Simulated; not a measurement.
The lanthanum ion La10+, configuration [Kr] 4d10 5s1. All-electron calculation, scalar-relativistic Kohn-Sham, PBE, spin-polarised, spherical densities, finite nucleus; open shells are filled with parallel spins first (spin-orbit coupling, left out, can overturn this in heavy ions); Fermi nuclear charge, rms radius 4.855 fm. Program: a radial shooting solver on a logarithmic mesh with Libxc functionals.

Radial electron density D(r) = 4 pi r^2 rho(r):

r (bohr),D(r) (e/bohr),spin D(r)
0.003389,18.13,0.0106
0.004449,26.33,0.0151
0.005839,36.85,0.0205
0.007604,48.72,0.0259
0.009981,61.09,0.0298
0.0131,70.82,0.0295
0.01706,74.79,0.0228
0.02239,72.19,0.00998
0.02916,66.78,-0.000328
0.03827,66.67,0.00662
0.05023,78.25,0.0399
0.06541,93.85,0.0734
0.08585,96.42,0.0561
0.1127,80.93,-0.00322
0.1467,71.46,0.0208
0.1926,80.97,0.141
0.2528,78.90,0.104
0.3292,49.43,-0.000424
0.4321,29.21,0.227
0.5672,33.41,0.278
0.7385,29.78,-0.0301
0.9694,14.34,0.456
1.272,4.296,1.12
1.657,1.081,0.723
2.175,0.1681,0.154
2.854,0.009298,0.00915
3.717,0.0001306,0.000130

D(r) has 4 maxima, at r = 0.0175, 0.0774, 0.219, 0.614 bohr, and minima at 0.0337, 0.144, 0.450 bohr, inside which lie 1.96, 11.18, 28.96 electrons.

The run behind this took 0.26 s of wall time on one thread (processor not recorded).
